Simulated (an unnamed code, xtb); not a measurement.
Molecule: InCl2, net charge 1, singlet state. It need not be the lowest isomer of its formula. SMILES: [Cl][In+][Cl]

Atoms: In1, Cl2, Cl3. Bonds: In1-Cl2, In1-Cl3.

Optimised bond lengths (Å) and angles (degrees) at several levels: GFN2-xTB with xtb; B3LYP-D3(BJ)/def2-TZVP with the unnamed code; wB97X-V/def2-TZVP with the unnamed code.

```tsv
coordinate	GFN2-xTB	B3LYP-D3(BJ)/def2-TZVP	wB97X-V/def2-TZVP
In1-Cl2	2.300	2.224	2.196
Cl2-In1-Cl3	180.0	180.0	180.0
```
